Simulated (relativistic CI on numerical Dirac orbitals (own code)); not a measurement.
**Po IV: q coefficients**

Method of calculation: Dirac-Coulomb-Breit CI, KLI orbitals optimised for each configuration, valence Slater integrals scaled by 0.85, P86 correlation energy added to each configuration, derivatives by finite differences, QED left out (own radial code, finite nucleus).

CI space (outside the closed core [Xe] 4f14 5d10): 6s²6p, 6s6p², 6s²6d, 6p³, 6s²7s, 6s²6f, 6s6p6d, 6s²7p. The list is cut by size and lacks configurations that can hold low levels.

With x = (α/α₀)² − 1 an excitation energy changes as ω = ω₀ + qx; K = 2q/ω₀ is the relative enhancement. Terms are leading LS components, so labels can repeat.

Lowest level 6s²6p ²P°1/2.

```tsv
Level	ω₀ (cm⁻¹)	q (cm⁻¹)	K
6s²6p ²P°3/2	27676.6	38780	2.8
6s6p² ⁴P1/2	80149.3	32060	0.8
6s6p² ⁴P3/2	96840.7	61570	1.27
6s6p² ⁴P5/2	106100.3	66100	1.25
6s6p² ²D3/2	119469.3	60240	1.01
6s²6d ²D5/2	130413.7	78380	1.2
6s6p² ²P1/2	133082.2	53320	0.801
6s²7s ²S1/2	138080.6	20150	0.292
6s²6d ²D3/2	144375.0	39430	0.546
6s²6d ²D5/2	151686.4	56640	0.747
6s6p² ²S1/2	161152.7	93580	1.16
6s6p² ²P3/2	165470.2	90680	1.1
6s²7p ²P°1/2	166031.7	22870	0.276
```

For a near-neutral ion this model can misplace configurations by up to about 10,000 cm⁻¹ (more where the count of f electrons changes) and terms by 10 to 25 % of their spread. Rates follow the energies as ν³ (E1, M1) or ν⁵ (E2), so they and the lifetimes can be off by large factors. The fine structure of a lone outer electron comes out too small, for d and f at times inverted, and misplaced configurations move strength between like terms.
